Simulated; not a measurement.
A set of 12 reactions (hydrogenolysis), with CCSD(T)/CBS values in kJ/mol:

| reaction | ΔE |
| --- | --- |
| `C/C=C(\C)I` + H₂ → `C/C=C/I` + CH₄ | -55.5 |
| `[Li][S]C` + H₂ → `[LiH]` + CH₃SH | 129.5 |
| `C[NH][GaH][CH2]F` + H₂ → `C[NH][GaH][CH3]` + H–F | -139.7 |
| `CO[Si](O)([SiH3])Br` + H₂ → `CO[SiH](O)[SiH3]` + HBr | 98.7 |
| `C#CSB[SiH2]C` + H₂ → `BSC#C` + `C[SiH3]` | -25.2 |
| `C[SiH2]NPS` + H₂ → `PS` + `C[SiH2]N` | -10.7 |
| `B[SiH](C)[SiH3]` + H₂ → `B[SiH2]C` + SiH₄ | -11.2 |
| `[SH][GeH2][Cl]` + H₂ → `[SH][GeH3]` + HCl | 56.5 |
| `O=C=[N][SnH2][Cl]` + H₂ → `O=C=[N][SnH3]` + HCl | 76.2 |
| `OC(O)(O)O[SiH3]` + H₂ → `OC(O)O[SiH3]` + H₂O | -43.2 |
| `[BH2][GeH]([CH3])[OH]` + H₂ → `[BH2][GeH2][CH3]` + H₂O | 5.3 |
| `O=CC(O)[SiH2]O` + H₂ → `OC[SiH2]O` + `C=O` | 4.9 |

Computed with an electronic-structure code on PBE0-D4/def2-TZVP structures; ΔE is electronic, products minus reactants. CCSD(T)/CBS is the MP2 limit (def2-TZVPP, def2-QZVPP) plus CCSD(T) − MP2 in def2-TZVPP, frozen cores. This one scheme is used for every species. Double bonds are as drawn, so ΔE can hold a change between cis and trans. Functionals use def2-TZVPP. B3LYP here is the variant with VWN-RPA as its local correlation; programs differ in this. def2 core potentials past Kr. For Br, Ga, Ge, I, Li, Sn outer-core shells are correlated without core-valence functions, which leaves a few kJ/mol of doubt a bond. Scalar relativity is left out up to krypton. Each species was taken in one conformer, which may not be the lowest.

(1) Give the mean, mean absolute and largest difference (level minus CCSD(T)/CBS, kJ/mol) for: PBE0-D4, B3LYP-D4, ωB97X-V, ωB97M-V, B2PLYP, PBE, r2SCAN, PBE0, HF/def2-TZVPP, CCSD/def2-TZVPP, HF/def2-QZVPP, MP2/def2-QZVPP, HF/CBS(def2), MP2/CBS(def2). (Estimate.)

The largest T1 diagnostic in the set is 0.016, for `O=C=[N][SnH3]` (customary mark 0.02).

CCSD(T)/CBS is a level of theory with its own doubt, and the functionals carry their triple-zeta basis error, so these figures describe this set and don't rank the functionals.

Answers

(1) Computed: 
| level | mean | mean absolute | largest |
| --- | --- | --- | --- |
| PBE0-D4 | 1.1 | 4.6 | 10.3 |
| B3LYP-D4 | 1.1 | 4.6 | 16.7 |
| ωB97X-V | -0.6 | 6.1 | 15.4 |
| ωB97M-V | -0.6 | 5.2 | -13.2 |
| B2PLYP | -4.3 | 6.5 | -13.6 |
| PBE | -0.9 | 6.9 | 15.7 |
| r2SCAN | 3.7 | 5.8 | 13.8 |
| PBE0 | -4.4 | 6.6 | -12.8 |
| HF/def2-TZVPP | -19.3 | 20.1 | -46.0 |
| CCSD/def2-TZVPP | -7.7 | 8.1 | -14.2 |
| HF/def2-QZVPP | -19.4 | 20.1 | -46.5 |
| MP2/def2-QZVPP | 4.6 | 5.8 | 8.5 |
| HF/CBS(def2) | -19.5 | 20.2 | -46.5 |
| MP2/CBS(def2) | 5.9 | 7.4 | 12.3 |

Wall times of runs on species here (2 to 13 atoms): PBE0-D4/def2-TZVPP single point (35 runs), 0.05 to 6 s each on 2 to 4 threads, plus one NVIDIA H100 GPU for one of the runs; CCSD(T)/def2-QZVPP single point (12 runs), 0.15 s to 5.2 min each on 2 to 4 threads; PBE0-D4/def2-TZVP relaxation (35 runs), 0.15 to 76 s each on 2 to 4 threads, plus one NVIDIA H100 GPU for one of the runs; PBE0-D4/def2-TZVP vibrational analysis (30 runs), 0.15 s to 5.5 min each on 2 to 4 threads. They ran on various AMD EPYC, Arm Neoverse and Intel Xeon processors (where recorded). Some hosts and some GPUs were shared with other jobs. The program was a development build.
